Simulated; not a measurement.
Pu VII, 88 electrons, occupied as [Hg] 5f3 6p5 (the NIST ground configuration).

Calculated with a radial shooting solver on a logarithmic mesh with Libxc functionals: non-relativistic Kohn-Sham, LDA (Slater exchange, Perdew-Wang correlation), spin-unpolarised, spherical densities, point nucleus; relativity is left out, which matters for an element this heavy.

Energy parts (eV):
total: -734554.52
kinetic: 734359.58
electron-nucleus: -1736127.78
Hartree: 279119.28
exchange-correlation: -11905.61

Orbitals (lengths in bohr, moments of r in powers of bohr; <r^-3> diverges for s and p1/2; r(90%) holds 90 % of the orbital's charge):
| orbital | occ. | eigenvalue (eV) | <1/r> | r(90%) | <r^-3> | <r^4> |
|---|---|---|---|---|---|---|
| 1s | 2 | -105063.1 | 93.40 | 0.0286 | - | 3.010e-07 |
| 2s | 2 | -18366.76 | 22.17 | 0.103 | - | 0.00004693 |
| 2p | 6 | -17789.47 | 22.22 | 0.0914 | 30080 | 0.00002903 |
| 3s | 2 | -4718.333 | 8.743 | 0.243 | - | 0.001500 |
| 3p | 6 | -4433.792 | 8.712 | 0.235 | 6839 | 0.001297 |
| 3d | 10 | -3900.485 | 8.667 | 0.211 | 1248 | 0.0008240 |
| 4s | 2 | -1259.096 | 3.974 | 0.506 | - | 0.02864 |
| 4p | 6 | -1126.785 | 3.901 | 0.510 | 1783 | 0.02929 |
| 4d | 10 | -879.3763 | 3.755 | 0.516 | 299.6 | 0.03009 |
| 4f | 14 | -535.6962 | 3.528 | 0.515 | 78.02 | 0.02976 |
| 5s | 2 | -333.4376 | 1.869 | 1.02 | - | 0.4833 |
| 5p | 6 | -281.2137 | 1.783 | 1.07 | 441.3 | 0.5772 |
| 5d | 10 | -189.2209 | 1.591 | 1.20 | 62.77 | 0.8995 |
| 6s | 2 | -102.2211 | 0.8561 | 2.12 | - | 8.992 |
| 6p | 5 | -85.5622 | 0.7858 | 2.31 | 91.55 | 12.52 |
| 5f | 3 | -82.3577 | 1.192 | 1.65 | 9.818 | 3.149 |

The highest occupied level is 5f at -82.358 eV. Summed over all electrons, <r^2> = 41.88 bohr^2, which gives a Langevin (diamagnetic) susceptibility term of -33.2 x 10^-6 cm^3/mol. The density falls to 0.001 e/bohr^3 at r = 3.19 bohr. Virial ratio -V/T = 2.00027. For comparison, the ionisation energy in NIST's Atomic Spectra Database is 95 eV (theoretical). In exact Kohn-Sham theory the highest level is minus the ionisation energy, but local and semilocal functionals leave it too shallow, through self-interaction and a potential that decays too fast; potentials with the right tail come closer. The electron density at the nucleus is 5.992e+05 e/bohr^3.

Beside tabulated values, note that spin-unpolarised runs miss the spin-polarisation part of the exchange energy of open shells.

Timing: the run behind this took 0.14 s of wall time on one thread (processor not recorded).
